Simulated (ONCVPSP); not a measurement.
## Pseudopotential generation for Am (Z = 95): ONCV, LDA (Perdew-Zunger), scalar-relativistic.

The input file (ONCVPSP 4.0.1):

```
# ATOM AND REFERENCE CONFIGURATION
# atsym  z   nc   nv     iexc    psfile
  Am 95.00   13    5        3      upf
#
#   n    l    f
    1    0    2.00
    2    0    2.00
    2    1    6.00
    3    0    2.00
    3    1    6.00
    3    2   10.00
    4    0    2.00
    4    1    6.00
    4    2   10.00
    4    3   14.00
    5    0    2.00
    5    1    6.00
    5    2   10.00
    5    3    7.00
    6    0    2.00
    6    1    6.00
    7    0    1.75
    7    1    0.25
#
# PSEUDOPOTENTIAL AND OPTIMIZATION
# lmax
    3
#
#   l,   rc,      ep,       ncon, nbas, qcut
    0    1.95    0.00    4    9    6.20
    1    2.45    0.00    4    8    7.10
    2    2.50    0.24    3    6    3.70
    3    1.40    0.00    4    9   14.40
#
# LOCAL POTENTIAL
# lloc, lpopt,  rc(5),   dvloc0
    4    5    0.95    2.00
#
# VANDERBILT-KLEINMAN-BYLANDER PROJECTORs
# l, nproj, debl
    0    2    3.10
    1    2    1.90
    2    2    1.70
    3    2    3.50
#
# MODEL CORE CHARGE
# icmod, fcfact, rcfact
    0    0.00    0.00
#
# LOG DERIVATIVE ANALYSIS
# epsh1, epsh2, depsh
   -3.00    5.00    0.02
#
# OUTPUT GRID
# rlmax, drl
    6.00    0.01
#
# TEST CONFIGURATIONS
# ncnf
    4
# nvcnf
#   n    l    f
    5
    5    3    7.00
    6    0    2.00
    6    1    6.00
    7    0    2.00
    7    1    0.00
#
    5
    5    3    7.00
    6    0    2.00
    6    1    6.00
    7    0    1.00
    7    1    0.00
#
    5
    5    3    7.00
    6    0    2.00
    6    1    6.00
    7    0    0.00
    7    1    0.00
#
    5
    5    3    7.00
    6    0    2.00
    6    1    6.00
    7    0    1.00
    7    1    1.00
#
```

Command:

```bash
oncvpsp.x < Am.dat > Am.out
```

The program printed (shortened: citation, most of the input echo, consistency checks and plot data are left out):

```
ONCVPSP  (Optimized Norm-Conservinng Vanderbilt PSeudopotential)
scalar-relativistic version 4.0.1

#   n    l    f        energy (Ha)
    1    0    2.00    -4.6145924E+03
    2    0    2.00    -8.7354608E+02
    2    1    6.00    -7.1676945E+02
    3    0    2.00    -2.2279525E+02
    3    1    6.00    -1.7965463E+02
    3    2   10.00    -1.4421764E+02
    4    0    2.00    -5.7781735E+01
    4    1    6.00    -4.3718474E+01
    4    2   10.00    -3.0263608E+01
    4    3   14.00    -1.6223927E+01
    5    0    2.00    -1.3000777E+01
    5    1    6.00    -8.5685140E+00
    5    2   10.00    -4.1016278E+00
    5    3    7.00    -1.1403859E-01
    6    0    2.00    -1.8925591E+00
    6    1    6.00    -8.6195974E-01
    7    0    1.75    -1.5984587E-01
    7    1    0.25    -4.5131345E-02

Reference configufation results
  iterations    32
  all-electron total energy (Ha)   -3.03754714D+04

Begin loop to  construct optimized pseudo wave functions
and semi-local pseudopoentials for all angular momenta

Calculating optimized projector #   1

 for l=   0

    Fraction of norm inside rc  0.895589
    Optimizing pswf for qcut=   6.19 a_B^-1,  ecut=  19.16 Ha
    Residual kinetic energy error=  6.16D-06 Ha

    Energy error per electron        Cutoff
         Ha          eV             Ha
         0.01000     0.27211       11.26
         0.00100     0.02721       14.28
         0.00010     0.00272       16.49
         0.00001     0.00027       19.39

Calculating optimized projector #   2

 for l=   0

    Fraction of norm inside rc  0.044850
    Optimizing pswf for qcut=   6.19 a_B^-1,  ecut=  19.16 Ha
    Residual kinetic energy error=  2.72D-06 Ha

    Energy error per electron        Cutoff
         Ha          eV             Ha
         0.01000     0.27211        8.79
         0.00100     0.02721       12.83
         0.00010     0.00272       15.59
         0.00001     0.00027       17.91

Calculating optimized projector #   1

 for l=   1

    Fraction of norm inside rc  0.880857
    Optimizing pswf for qcut=   7.10 a_B^-1,  ecut=  25.19 Ha
    Residual kinetic energy error=  1.03D-08 Ha

    Energy error per electron        Cutoff
         Ha          eV             Ha
         0.01000     0.27211        8.33
         0.00100     0.02721       12.80
         0.00010     0.00272       16.00
         0.00001     0.00027       18.52

Calculating optimized projector #   2

 for l=   1

    Fraction of norm inside rc  0.025625
    Optimizing pswf for qcut=   7.10 a_B^-1,  ecut=  25.19 Ha
    Residual kinetic energy error=  7.47D-10 Ha

    Energy error per electron        Cutoff
         Ha          eV             Ha
         0.01000     0.27211        2.57
         0.00100     0.02721        8.37
         0.00010     0.00272       13.13
         0.00001     0.00027       16.49

WARNING wellstate: moderately localized bound state found for n= 6 l=  2
WARNING scattering state with energy  0.05000000
WARNING will be used for the first projector

   Wellstate for l =  2  n =  7
     eigenvalue =   0.0500
     asymptotic potential =   0.5500
     half-point radius = 24.5427

   Wellstate for l =  2  n =  8
     eigenvalue =   1.7500
     asymptotic potential =   2.2500
     half-point radius =  4.7505

Calculating optimized projector #   1

 for l=   2

    Fraction of norm inside rc  0.059742
    Optimizing pswf for qcut=   3.70 a_B^-1,  ecut=   6.84 Ha
    Residual kinetic energy error=  6.69D-06 Ha

    Energy error per electron        Cutoff
         Ha          eV             Ha
         0.01000     0.27211        2.42
         0.00100     0.02721        4.11
         0.00010     0.00272        5.45
         0.00001     0.00027        6.89

Calculating optimized projector #   2

 for l=   2

    Fraction of norm inside rc  0.145059
    Optimizing pswf for qcut=   3.70 a_B^-1,  ecut=   6.84 Ha
    Residual kinetic energy error=  3.20D-04 Ha

    Energy error per electron        Cutoff
         Ha          eV             Ha
         0.01000     0.27211        4.91
         0.00100     0.02721        6.11
         0.00010     0.00272        8.68
         0.00001     0.00027       20.77

   Wellstate for l =  3  n =  7
     eigenvalue =   3.3860
     asymptotic potential =   3.8860
     half-point radius =  3.0190

Calculating optimized projector #   1

 for l=   3

    Fraction of norm inside rc  0.633152
    Optimizing pswf for qcut=  14.40 a_B^-1,  ecut= 103.75 Ha
    Residual kinetic energy error=  6.79D-07 Ha

    Energy error per electron        Cutoff
         Ha          eV             Ha
         0.01000     0.27211       52.99
         0.00100     0.02721       65.49
         0.00010     0.00272       75.96
         0.00001     0.00027       84.98

Calculating optimized projector #   2

 for l=   3

    Fraction of norm inside rc  0.083130
    Optimizing pswf for qcut=  14.40 a_B^-1,  ecut= 103.75 Ha
    Residual kinetic energy error=  1.17D-08 Ha

    Energy error per electron        Cutoff
         Ha          eV             Ha
         0.01000     0.27211       51.52
         0.00100     0.02721       65.11
         0.00010     0.00272       76.40
         0.00001     0.00027       85.62

Construct Vanderbilt / Kleinmman-Bylander projectors

B matrix Hermiticity error, ll=   0
   1   2    1.8100E-04

  Orthonormal projector coefficients  1.5656E+01  1.5249E+00

B matrix Hermiticity error, ll=   1
   1   2    4.0191E-05

  Orthonormal projector coefficients  1.2202E+01  8.0093E-01

B matrix Hermiticity error, ll=   2
   1   2    4.4850E-05

  Orthonormal projector coefficients  7.5724E+00  5.0216E-01

B matrix Hermiticity error, ll=   3
   1   2   -6.5708E-04

  Orthonormal projector coefficients -1.7325E+00  8.4571E-01

Pseudoatom total energy  -82.861050

Diagnostic tests using Vanderbilt-Kleinman-Bylander pseudopotentials
  1 or more projectors used as specified by nproj input data

   l    rcore       rmatch      e in        delta e   norm test  slope test

   0   1.9557668   2.0151481  -1.8925591  -0.0000002   1.0001622   1.0001628
   0   1.9557668   2.0151481  -0.1598459   0.0000027   1.0000435   1.0000373

   1   2.4549369   2.5294741  -0.8619597  -0.0000002   1.0001043   1.0001083
   1   2.4549369   2.5294741  -0.0451313   0.0000007   1.0000275   1.0000233

   2   2.5143878   2.5907300   0.0500000   0.0000037   1.0000205   1.0000205
   2   2.5143878   2.5907300   1.7500000   0.0000332   1.0001362   1.0001362

   3   1.4074343   1.4501670  -0.1140386  -0.0000092   1.0001998   1.0001346
   3   1.4074343   1.4501670   3.3859614   0.0001276   1.0004213   1.0004213

 Testing for bound ghosts
   n   l    E NL Schr. Eq   E Basis Diag.   E Cutoff

       0                      -17.651966     91.57  WARNING - GHOST(-)
   1   0       -1.892559       -1.892558     91.57
   2   0       -0.159843       -0.105421     91.57

       1                       -6.232890     50.43  WARNING - GHOST(-)
   2   1       -0.861960       -0.861953     50.43
   3   1       -0.045131        0.016531     50.43

   3   2       -0.061525       -0.052603     29.05

   4   3       -0.114048       -0.107425    249.06

 Testing for highly-localized positive-energy ghosts
       l    <radius>/rc     E Basis Diag.   E Cutoff

       2        0.248231        0.630857     29.05  WARNING - GHOST(+)

Test configuration 0

   n   l     f        eae           eps        diff
   1   0  2.0000-4614.59243835
   2   0  2.0000 -873.54607837
   2   1  6.0000 -716.76945470
   3   0  2.0000 -222.79524562
   3   1  6.0000 -179.65463395
   3   2 10.0000 -144.21764341
   4   0  2.0000  -57.78173485
   4   1  6.0000  -43.71847372
   4   2 10.0000  -30.26360794
   4   3 14.0000  -16.22392702
   5   0  2.0000  -13.00077658
   5   1  6.0000   -8.56851398
   5   2 10.0000   -4.10162782
   5   3  7.0000   -0.11403859   -0.11404776   -9.18D-06
   6   0  2.0000   -1.89255913   -1.89255928   -1.52D-07
   6   1  6.0000   -0.86195974   -0.86195994   -2.02D-07
   7   0  1.7500   -0.15984587   -0.15984313    2.74D-06
   7   1  0.2500   -0.04513135   -0.04513066    6.87D-07

    Total energies and differences
      AE_ref= -3.03754714D+04  AE_tst= -3.03754714D+04  dif=  0.00D+00
      PS_ref= -8.28610500D+01  PS_tst= -8.28610500D+01  dif=  2.98D-13
      PSP excitation error= -2.98D-13

Test configuration 1

   n   l     f        eae           eps        diff
   1   0  2.0000-4614.57707041
   2   0  2.0000 -873.53086230
   2   1  6.0000 -716.75423766
   3   0  2.0000 -222.78016603
   3   1  6.0000 -179.63955508
   3   2 10.0000 -144.20255868
   4   0  2.0000  -57.76661637
   4   1  6.0000  -43.70334985
   4   2 10.0000  -30.24848422
   4   3 14.0000  -16.20882007
   5   0  2.0000  -12.98562480
   5   1  6.0000   -8.55332312
   5   2 10.0000   -4.08635117
   5   3  7.0000   -0.09862805   -0.09863543   -7.38D-06
   6   0  2.0000   -1.87674965   -1.87675958   -9.94D-06
   6   1  6.0000   -0.84619863   -0.84620810   -9.47D-06
   7   0  2.0000   -0.14968373   -0.14968131    2.41D-06

    Total energies and differences
      AE_ref= -3.03754714D+04  AE_tst= -3.03754998D+04  dif= -2.84D-02
      PS_ref= -8.28610500D+01  PS_tst= -8.28894692D+01  dif= -2.84D-02
      PSP excitation error=  2.01D-05

Test configuration 2

   n   l     f        eae           eps        diff
   1   0  2.0000-4614.81076396
   2   0  2.0000 -873.76350337
   2   1  6.0000 -716.98691455
   3   0  2.0000 -223.01184214
   3   1  6.0000 -179.87122888
   3   2 10.0000 -144.43426902
   4   0  2.0000  -57.99846057
   4   1  6.0000  -43.93522270
   4   2 10.0000  -30.48035234
   4   3 14.0000  -16.44058174
   5   0  2.0000  -13.21759587
   5   1  6.0000   -8.78552142
   5   2 10.0000   -4.31904982
   5   3  7.0000   -0.33200086   -0.33201741   -1.65D-05
   6   0  2.0000   -2.11235144   -2.11232277    2.87D-05
   6   1  6.0000   -1.08156523   -1.08155265    1.26D-05
   7   0  1.0000   -0.34315396   -0.34314730    6.66D-06

    Total energies and differences
      AE_ref= -3.03754714D+04  AE_tst= -3.03752555D+04  dif=  2.16D-01
      PS_ref= -8.28610500D+01  PS_tst= -8.26450098D+01  dif=  2.16D-01
      PSP excitation error= -1.62D-04

Test configuration 3

   n   l     f        eae           eps        diff
   1   0  2.0000-4615.07945892
   2   0  2.0000 -874.03063116
   2   1  6.0000 -717.25408616
   3   0  2.0000 -223.27758086
   3   1  6.0000 -180.13696173
   3   2 10.0000 -144.70005478
   4   0  2.0000  -58.26440426
   4   1  6.0000  -44.20119902
   4   2 10.0000  -30.74631696
   4   3 14.0000  -16.70639602
   5   0  2.0000  -13.48359076
   5   1  6.0000   -9.05178635
   5   2 10.0000   -4.58591666
   5   3  7.0000   -0.59880528   -0.59883802   -3.27D-05
   6   0  2.0000   -2.38238890   -2.38229777    9.11D-05
   6   1  6.0000   -1.34980150   -1.34974008    6.14D-05

    Total energies and differences
      AE_ref= -3.03754714D+04  AE_tst= -3.03748094D+04  dif=  6.62D-01
      PS_ref= -8.28610500D+01  PS_tst= -8.21985965D+01  dif=  6.62D-01
      PSP excitation error= -4.71D-04

Test configuration 4

   n   l     f        eae           eps        diff
   1   0  2.0000-4614.63572717
   2   0  2.0000 -873.58891879
   2   1  6.0000 -716.81229441
   3   0  2.0000 -222.83769092
   3   1  6.0000 -179.69707664
   3   2 10.0000 -144.26010350
   4   0  2.0000  -57.82429885
   4   1  6.0000  -43.76105330
   4   2 10.0000  -30.30618694
   4   3 14.0000  -16.26645663
   5   0  2.0000  -13.04343325
   5   1  6.0000   -8.61128225
   5   2 10.0000   -4.14464124
   5   3  7.0000   -0.15735435   -0.15737002   -1.57D-05
   6   0  2.0000   -1.93707690   -1.93704593    3.10D-05
   6   1  6.0000   -0.90617764   -0.90614619    3.15D-05
   7   0  1.0000   -0.18711412   -0.18711042    3.70D-06
   7   1  1.0000   -0.06426113   -0.06425984    1.28D-06

    Total energies and differences
      AE_ref= -3.03754714D+04  AE_tst= -3.03753825D+04  dif=  8.90D-02
      PS_ref= -8.28610500D+01  PS_tst= -8.27720214D+01  dif=  8.90D-02
      PSP excitation error= -6.58D-05
```

Note: ghosts flagged at negative energy: s at -480.3 eV, p at -169.6 eV; GHOST(+) flagged for d at 17.2 eV. A true bound ghost makes a file unfit for plane-wave use.

The run took about 7.8 s on one core of a shared server CPU.
